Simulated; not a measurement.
**Nudged elastic band run: CH7ClSn**

The input (input.yaml):

```yaml
crystal:
  periodic: [false, false, false]
  atoms:
    - { symbol: Sn, position_ang: [-0.628995, 0.179941, -1.895236] }
    - { symbol: Cl, position_ang: [1.684986, -0.323458, -1.917716] }
    - { symbol: H, position_ang: [-1.119218, 0.139884, -3.531164] }
    - { symbol: H, position_ang: [-1.3745, -1.036064, -0.958985] }
    - { symbol: H, position_ang: [-0.771075, 1.73585, -1.208856] }
    - { symbol: H, position_ang: [1.12563, -0.208668, 1.04355] }
    - { symbol: C, position_ang: [0.441465, -0.139501, 1.900217] }
    - { symbol: H, position_ang: [-0.089245, -1.092915, 2.024825] }
    - { symbol: H, position_ang: [-0.286694, 0.666508, 1.734107] }
    - { symbol: H, position_ang: [1.017445, 0.078424, 2.809359] }
basis:
  gaussian: { orbitals: def2-SVP }
hamiltonian:
  xc: r2scan
neb:
  order_check: false
  images: 7
  f_tol: 0.03
  max_iterations: 60
  final_atoms:
    - { symbol: Sn, position_ang: [-0.96572913, 0.16056405, -0.60338121] }
    - { symbol: Cl, position_ang: [2.90456083, 0.24200124, -0.97982155] }
    - { symbol: H, position_ang: [-0.04988424, -0.8165914, -1.69574232] }
    - { symbol: H, position_ang: [-2.60024546, -0.3473447, -0.71595571] }
    - { symbol: H, position_ang: [-0.82359008, 1.78891802, -1.11269821] }
    - { symbol: H, position_ang: [1.89186194, -0.40931675, -1.45212965] }
    - { symbol: C, position_ang: [-0.19114964, -0.11865441, 1.38429187] }
    - { symbol: H, position_ang: [-0.38090381, -1.14830074, 1.71914026] }
    - { symbol: H, position_ang: [-0.67696228, 0.58052748, 2.07913034] }
    - { symbol: H, position_ang: [0.89184087, 0.0681982, 1.37726716] }
  initial_path:
    images:
      - { positions_ang: [[-0.628995, 0.179941, -1.895236], [1.684986, -0.323458, -1.917716], [-1.119218, 0.139884, -3.531164], [-1.3745, -1.036064, -0.958985], [-0.771075, 1.73585, -1.208856], [1.12563, -0.208668, 1.04355], [0.441465, -0.139501, 1.900217], [-0.089245, -1.092915, 2.024825], [-0.286694, 0.666508, 1.734107], [1.017445, 0.078424, 2.809359]] }
      - { positions_ang: [[-0.62845134, 0.16926805, -1.69098639], [1.8096925, -0.24629961, -1.73823644], [-0.9871411, -0.00435738, -3.32318781], [-1.52855002, -0.94461145, -0.8205337], [-0.77699677, 1.75816991, -1.16692021], [1.14546272, -0.17432521, 0.84744362], [0.39161634, -0.14558743, 1.73927621], [-0.12379128, -1.10275132, 1.86447367], [-0.32389802, 0.6611624, 1.68020109], [1.02185596, 0.02933304, 2.60857097]] }
      - { positions_ang: [[-0.62790769, 0.1585951, -1.48673678], [1.93439901, -0.16914121, -1.55875688], [-0.85506419, -0.14859877, -3.11521162], [-1.68260004, -0.85315891, -0.6820824], [-0.78291854, 1.78048983, -1.12498441], [1.16529544, -0.13998242, 0.65133723], [0.34176769, -0.15167387, 1.57833542], [-0.15833756, -1.11258763, 1.70412234], [-0.36110204, 0.65581681, 1.62629518], [1.02626692, -0.01975793, 2.40778293]] }
      - { positions_ang: [[-0.62736403, 0.14792215, -1.28248717], [2.05910551, -0.09198282, -1.37927733], [-0.72298729, -0.29284015, -2.90723544], [-1.83665006, -0.76170636, -0.5436311], [-0.78884031, 1.80280974, -1.08304862], [1.18512817, -0.10563963, 0.45523085], [0.29191903, -0.1577603, 1.41739463], [-0.19288383, -1.12242395, 1.54377101], [-0.39830606, 0.65047121, 1.57238926], [1.03067788, -0.06884889, 2.2069949]] }
      - { positions_ang: [[-0.62682038, 0.1372492, -1.07823756], [2.18381201, -0.01482442, -1.19979777], [-0.59091039, -0.43708153, -2.69925925], [-1.99070008, -0.67025381, -0.40517981], [-0.79476208, 1.82512965, -1.04111283], [1.20496089, -0.07129684, 0.25912447], [0.24207038, -0.16384674, 1.25645384], [-0.22743011, -1.13226027, 1.38341968], [-0.43551008, 0.64512562, 1.51848335], [1.03508884, -0.11793986, 2.00620687]] }
      - { positions_ang: [[-0.71154757, 0.14307792, -0.95952347], [2.36399921, 0.04938199, -1.14480371], [-0.45565385, -0.531959, -2.44838002], [-2.14308643, -0.58952654, -0.48287378], [-0.80196908, 1.81607675, -1.05900917], [1.37668615, -0.15580182, -0.16868906], [0.13376537, -0.15254866, 1.28841335], [-0.26579854, -1.13627039, 1.46734982], [-0.49587313, 0.62897608, 1.6586451], [0.99927685, -0.07140534, 1.84897194]] }
      - { positions_ang: [[-0.79627476, 0.14890663, -0.84080938], [2.54418642, 0.11358841, -1.08980966], [-0.32039731, -0.62683647, -2.19750078], [-2.29547277, -0.50879926, -0.56056776], [-0.80917608, 1.80702384, -1.07690552], [1.54841141, -0.24030679, -0.59650259], [0.02546037, -0.14125057, 1.32037286], [-0.30416696, -1.14028051, 1.55127997], [-0.55623618, 0.61282655, 1.79880685], [0.96346486, -0.02487083, 1.69173702]] }
      - { positions_ang: [[-0.88100194, 0.15473534, -0.7220953], [2.72437362, 0.17779482, -1.0348156], [-0.18514078, -0.72171393, -1.94662155], [-2.44785912, -0.42807198, -0.63826173], [-0.81638308, 1.79797093, -1.09480186], [1.72013667, -0.32481177, -1.02431612], [-0.08284463, -0.12995249, 1.35233236], [-0.34253538, -1.14429062, 1.63521012], [-0.61659923, 0.59667702, 1.9389686], [0.92765286, 0.02166369, 1.53450209]] }
      - { positions_ang: [[-0.96572913, 0.16056405, -0.60338121], [2.90456083, 0.24200124, -0.97982155], [-0.04988424, -0.8165914, -1.69574232], [-2.60024546, -0.3473447, -0.71595571], [-0.82359008, 1.78891802, -1.11269821], [1.89186194, -0.40931675, -1.45212965], [-0.19114964, -0.11865441, 1.38429187], [-0.38090381, -1.14830074, 1.71914026], [-0.67696228, 0.58052748, 2.07913034], [0.89184087, 0.0681982, 1.37726716]] }
```

Run as:

```bash
$ dft run input.yaml --threads 2 --pin off --max-ram 3072MiB --backend cpu --events-out ev --progress --plain --runs-dir out
```

Output, in part (warnings, iteration lines, the closing report on the highest movable image, with atoms numbered from 0):

```
NEB end point (image 0): max|allowed force component| = 4.805e-3 eV/Å (the criterion of neb.relax_end_points is 1.000e-2)
NEB end point (image 8): max|allowed force component| = 1.309e-2 eV/Å (the criterion of neb.relax_end_points is 1.000e-2)
NEB iter   1: max|band force component| = 7.841e0 eV/Å  barrier→ = 2.5329 eV  barrier← = 1.3270 eV  Δτ_max = 0.2000 Å  (234 SCF iters)
NEB iter   2: max|band force component| = 2.729e0 eV/Å  barrier→ = 2.2944 eV  barrier← = 1.0884 eV  Δτ_max = 0.2000 Å  (218 SCF iters)
NEB iter   3: max|band force component| = 7.784e-1 eV/Å  barrier→ = 2.2989 eV  barrier← = 1.0929 eV  Δτ_max = 0.1988 Å  (192 SCF iters)
NEB iter   4: max|band force component| = 6.859e-1 eV/Å  barrier→ = 2.4099 eV  barrier← = 1.2039 eV  Δτ_max = 0.2000 Å  (197 SCF iters)
NEB iter   5: max|band force component| = 7.038e-1 eV/Å  barrier→ = 2.3197 eV  barrier← = 1.1137 eV  Δτ_max = 0.0999 Å  (193 SCF iters)
NEB iter   6: max|band force component| = 6.734e-1 eV/Å  barrier→ = 2.2385 eV  barrier← = 1.0325 eV  CI = image 4  Δτ_max = 0.1007 Å  (193 SCF iters)
NEB iter   7: max|band force component| = 3.582e-1 eV/Å  barrier→ = 2.3423 eV  barrier← = 1.1363 eV  CI = image 4  Δτ_max = 0.1980 Å  (193 SCF iters)
NEB iter   8: max|band force component| = 2.589e-1 eV/Å  barrier→ = 2.3805 eV  barrier← = 1.1745 eV  CI = image 4  Δτ_max = 0.1967 Å  (193 SCF iters)
NEB iter   9: max|band force component| = 2.104e-1 eV/Å  barrier→ = 2.3690 eV  barrier← = 1.1630 eV  CI = image 4  Δτ_max = 0.1100 Å  (194 SCF iters)
NEB iter  10: max|band force component| = 1.822e-1 eV/Å  barrier→ = 2.3653 eV  barrier← = 1.1593 eV  CI = image 4  Δτ_max = 0.0687 Å  (199 SCF iters)
NEB iter  11: max|band force component| = 1.190e-1 eV/Å  barrier→ = 2.3642 eV  barrier← = 1.1582 eV  CI = image 4  Δτ_max = 0.0367 Å  (199 SCF iters)
NEB iter  12: max|band force component| = 6.483e-2 eV/Å  barrier→ = 2.3635 eV  barrier← = 1.1575 eV  CI = image 4  Δτ_max = 0.0584 Å  (199 SCF iters)
NEB iter  13: max|band force component| = 5.461e-2 eV/Å  barrier→ = 2.3630 eV  barrier← = 1.1570 eV  CI = image 4  Δτ_max = 0.0229 Å  (201 SCF iters)
NEB iter  14: max|band force component| = 4.104e-2 eV/Å  barrier→ = 2.3628 eV  barrier← = 1.1569 eV  CI = image 4  Δτ_max = 0.0164 Å  (201 SCF iters)
NEB iter  15: max|band force component| = 3.002e-2 eV/Å  barrier→ = 2.3628 eV  barrier← = 1.1568 eV  CI = image 4  Δτ_max = 0.0160 Å  (163 SCF iters)
NEB iter  16: max|band force component| = 1.383e-2 eV/Å  barrier→ = 2.3627 eV  barrier← = 1.1567 eV  CI = image 4  Δτ_max = 0.0000 Å  (355 SCF iters)
Total energy: -19499.17066322 eV, -716.5813048606 hartree
Atom 0 at    -0.692374     0.205050    -1.015433 Å, force    -0.001912     0.002410     0.001830 eV/Å
Atom 1 at     2.157073     0.514179    -1.002734 Å, force    -0.000084     0.004655    -0.001576 eV/Å
Atom 2 at    -0.363563    -0.983118    -2.184540 Å, force    -0.000479    -0.001909    -0.000840 eV/Å
Atom 3 at    -2.232045    -0.168081    -0.303317 Å, force     0.003189     0.000816    -0.001659 eV/Å
Atom 4 at    -0.681515     1.863653    -1.384184 Å, force    -0.000850    -0.000027    -0.001389 eV/Å
Atom 5 at     1.082618     0.072944     0.188268 Å, force     0.001525    -0.003923    -0.002345 eV/Å
Atom 6 at     0.211812    -0.292687     1.141221 Å, force    -0.002043    -0.008888     0.004666 eV/Å
Atom 7 at    -0.217188    -1.304529     1.185897 Å, force    -0.001837     0.002817    -0.000888 eV/Å
Atom 8 at    -0.428222     0.427762     1.671292 Å, force     0.002761     0.001845    -0.001081 eV/Å
Atom 9 at     1.163202    -0.335172     1.703629 Å, force    -0.000272     0.002203     0.003283 eV/Å
Dipole moment:    -0.701890    -0.169031     0.333166 e Å
```

The run converged. Neighbouring images differ by up to 1.6 eV, so the band resolves the path poorly. A vibrational analysis at the climbing image gives one clearly imaginary mode, 946i cm⁻¹: a first-order saddle point. The orbitals stay closed-shell, which can raise the energy where a bond breaks towards radicals; this wasn't checked here.

Final band (atoms are numbered from 1 in the order of the input):

```
image  path coordinate (Å)  energy (eV)  Sn1–Cl2 (Å)  H6–C7 (Å)  Sn1–C7 (Å)
    0                 0.00         0.00         2.37       1.10        3.96
    1                 1.30         0.01         2.37       1.10        4.24
    2                 2.60         0.06         2.37       1.10        3.88
    3                 3.89         0.76         2.44       1.10        3.12
    4                 5.19         2.36         2.87       1.34        2.39
    5                 6.03         1.54         3.30       2.01        2.21
    6                 6.86         1.30         3.76       2.58        2.17
    7                 7.70         1.23         3.90       3.24        2.16
    8                 8.54         1.21         3.89       3.53        2.15
```

Time of the run: 9.6 min on 2 threads of Arm Neoverse N1, on a shared host, peak memory 0.16 GiB.
